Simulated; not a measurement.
All-electron atom: the potassium ion K3+ in [Ne] 3s2 3p4 (the NIST ground configuration). Method: scalar-relativistic Kohn-Sham, PBE, spin-polarised, spherical densities, point nucleus; open shells are filled with parallel spins first; computed with a radial shooting solver on a logarithmic mesh with Libxc functionals.

Local quantities along the radius. ELF = 1/(1 + alpha^2) is the electron localisation function; alpha = (tau - tau_W)/tau_unif compares the Pauli kinetic energy density with that of the uniform gas (summed over spins). tau is taken from the large components.

| r (bohr) | ELF | alpha |
|---|---|---|
| 0.003336 | 1.000 | 0.01248 |
| 0.003761 | 1.000 | 0.01266 |
| 0.00424 | 1.000 | 0.01290 |
| 0.004781 | 1.000 | 0.01318 |
| 0.005348 | 1.000 | 0.01351 |
| 0.006029 | 1.000 | 0.01394 |
| 0.006798 | 1.000 | 0.01445 |
| 0.007604 | 1.000 | 0.01502 |
| 0.008573 | 1.000 | 0.01576 |
| 0.009666 | 1.000 | 0.01664 |
| 0.0109 | 1.000 | 0.01771 |
| 0.01219 | 1.000 | 0.01892 |
| 0.01374 | 1.000 | 0.02050 |
| 0.0155 | 1.000 | 0.02244 |
| 0.01733 | 0.999 | 0.02470 |
| 0.01954 | 0.999 | 0.02772 |
| 0.02204 | 0.999 | 0.03159 |
| 0.02484 | 0.999 | 0.03661 |
| 0.02779 | 0.998 | 0.04274 |
| 0.03133 | 0.997 | 0.05150 |
| 0.03533 | 0.996 | 0.06352 |
| 0.03951 | 0.994 | 0.07908 |
| 0.04455 | 0.990 | 0.1027 |
| 0.05023 | 0.981 | 0.1375 |
| 0.05664 | 0.965 | 0.1899 |
| 0.06335 | 0.935 | 0.2636 |
| 0.07142 | 0.872 | 0.3839 |
| 0.08053 | 0.756 | 0.5678 |
| 0.09007 | 0.601 | 0.8147 |
| 0.1016 | 0.427 | 1.157 |
| 0.1145 | 0.304 | 1.514 |
| 0.1291 | 0.250 | 1.733 |
| 0.1444 | 0.258 | 1.696 |
| 0.1628 | 0.329 | 1.428 |
| 0.1836 | 0.459 | 1.086 |
| 0.2053 | 0.600 | 0.8168 |
| 0.2315 | 0.725 | 0.6164 |
| 0.261 | 0.804 | 0.4941 |
| 0.2943 | 0.845 | 0.4283 |
| 0.3292 | 0.858 | 0.4068 |
| 0.3712 | 0.845 | 0.4284 |
| 0.4185 | 0.786 | 0.5224 |
| 0.4681 | 0.644 | 0.7434 |
| 0.5278 | 0.380 | 1.278 |
| 0.595 | 0.170 | 2.211 |
| 0.6709 | 0.110 | 2.851 |
| 0.7504 | 0.157 | 2.315 |
| 0.8461 | 0.370 | 1.304 |
| 0.954 | 0.670 | 0.7012 |
| 1.067 | 0.823 | 0.4642 |
| 1.203 | 0.876 | 0.3755 |
| 1.356 | 0.882 | 0.3663 |
| 1.529 | 0.858 | 0.4075 |
| 1.711 | 0.804 | 0.4935 |
| 1.929 | 0.696 | 0.6615 |
| 2.175 | 0.516 | 0.9685 |
| 2.432 | 0.308 | 1.499 |
| 2.743 | 0.126 | 2.630 |
| 3.092 | 0.037 | 5.136 |
| 3.486 | 0.008 | 11.32 |
| 3.9 | 0.001 | 26.71 |
| 4.397 | 0.000 | 77.31 |

On this mesh the ELF has minima near r = 0.13, 0.67 bohr, which separate the shells, and maxima near 0.33 (0.86), 1.4 (0.88).

Self-consistent cycle (total energy in hartree, residual of the potential): 1: -597.464663, 5e+00; 2: -598.508446, 3e+00; 3: -599.081835, 2e-01; 4: -599.082920, 7e-02; 5: -599.083220, 2e-03; 6: -599.083218, 6e-05; 7: -599.083218, 7e-05; 8: -599.083218, 1e-05; 9: -599.083218, 5e-06; 10: -599.083218, 2e-06; 11: -599.083218, 4e-08; 12: -599.083218, 2e-09.

Timing: the calculation behind this took 0.15 s of wall time on one thread of Arm Neoverse N1. The host was shared with other jobs, which can slow a run.
